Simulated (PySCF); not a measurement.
NbCp2I2, C10H10I2Nb (doublet state).
Bonds: Nb1–C2, Nb1–C3, Nb1–C4, Nb1–C5, Nb1–C6, Nb1–C12, Nb1–C13, Nb1–C14, Nb1–C15, Nb1–C16, Nb1–I22, Nb1–I23, C2–C3, C2–C6, C3–C4, C4–C5, C5–C6, C12–C13, C12–C16, C13–C14, C14–C15, C15–C16. Hydrogens: H7 on C2; H8 on C3; H9 on C4; H10 on C5; H11 on C6; H17 on C12; H18 on C13; H19 on C14; H20 on C15; H21 on C16.

Theory: PBE0-D3(BJ)/def2-SVP geometry optimisation, gas phase, def2 core potentials past Kr (PySCF 2.14.0).

(1) What internal coordinates does the optimisation give?

Results:

(1) 
| bond | length (pm) |
| --- | --- |
| Nb1–C2 | 235.6 |
| Nb1–C3 | 237.1 |
| Nb1–C4, Nb1–C15 | 243.2 |
| Nb1–C5 | 245.8 |
| Nb1–C6, Nb1–C14 | 238.5 |
| Nb1–C12, Nb1–C13 | 240.0 |
| Nb1–C16 | 240.8 |
| Nb1–I22, Nb1–I23 | 281.9 |
| C2–C3 and 4 like bonds | 141.3 |
| C2–C6 and 4 like bonds | 142.4 |
| C2–H7 and 9 like bonds | 108.8 |

Bonds in one row agree within 1 pm and their mean is given. A selection of angles:
| angle | degrees |
| --- | --- |
| C2–Nb1–C3 | 34.9 |
| C2–Nb1–C4 | 57.1 |
| C2–Nb1–C12 | 78.2 |
| C2–Nb1–C13 | 109.6 |
| C2–Nb1–C14 | 133.3 |
| C2–Nb1–C15 | 110.7 |
| C2–Nb1–C16 | 78.9 |
| C2–Nb1–I22 | 121.6 |
| C2–Nb1–I23 | 128.8 |
| C3–Nb1–C4 | 34.5 |
| C3–Nb1–C12 | 107.1 |
| C3–Nb1–C13 | 141.2 |
| C3–Nb1–C14 | 145.5 |
| C3–Nb1–C16 | 92.1 |
| C3–Nb1–I22 | 87.0 |
| C3–Nb1–I23 | 130.6 |
| C4–Nb1–C12 | 135.2 |
| C4–Nb1–C13 | 159.8 |
| C4–Nb1–C14 | 165.4 |
| C4–Nb1–C15 | 139.2 |
| C4–Nb1–C16 | 126.6 |
| C4–Nb1–I22 | 78.4 |
| C4–Nb1–I23 | 96.7 |
| C5–Nb1–C12 | 118.7 |
| C5–Nb1–C14 | 156.6 |
| C5–Nb1–C15 | 167.0 |
| C5–Nb1–I22 | 104.7 |
| C6–Nb1–C12 | 85.3 |
| C6–Nb1–C13 | 103.3 |
| C6–Nb1–C14 | 137.8 |
| C6–Nb1–I22 | 135.1 |
| C6–Nb1–I23 | 94.0 |
| C12–Nb1–I23 | 110.2 |
| C13–Nb1–I23 | 80.1 |
| C14–Nb1–I23 | 83.1 |
| C15–Nb1–I23 | 115.8 |
| I22–Nb1–I23 | 88.5 |
| Nb1–C2–C3 | 73.1 |
| C3–C2–C6 | 108.4 |
| Nb1–C3–C2 | 72.0 |
| Nb1–C3–C4 | 75.3 |
| Nb1–C4–C3 | 70.3 |

Dihedral angles: C2–Nb1–C4–C3 -38° (synclinal); C2–Nb1–C5–C4 -79° (synclinal); C2–Nb1–C12–C13 -157° (antiperiplanar); C2–Nb1–C13–C12 24° (synperiplanar); C2–Nb1–C14–C13 -56° (synclinal); C2–Nb1–C15–C14 -138° (anticlinal); C2–Nb1–C16–C12 -85° (synclinal). The mirror-image conformer, all signs reversed, is as good.

The 10 C–Nb bonds span 2.356 Å (Nb1–C2) to 2.458 Å (Nb1–C5), a spread of 0.102 Å. Nb1 (niobium bonded to 10 C and 2 I) has angles from 33.5° to 167.0°.

Point group: C1 (no symmetry element, even within 0.4 Å). Stationary, but not proved a minimum. ⟨S²⟩ = 0.757 (exact for a doublet: 0.75).

Timing: the PBE0-D3(BJ)/def2-SVP geometry optimisation behind this (23 atoms in its input) took 1.7 h (wall time) on one thread of Intel Xeon at 2.5 GHz, with a peak memory of 2 GiB. The host was shared with other jobs, which can slow a run.
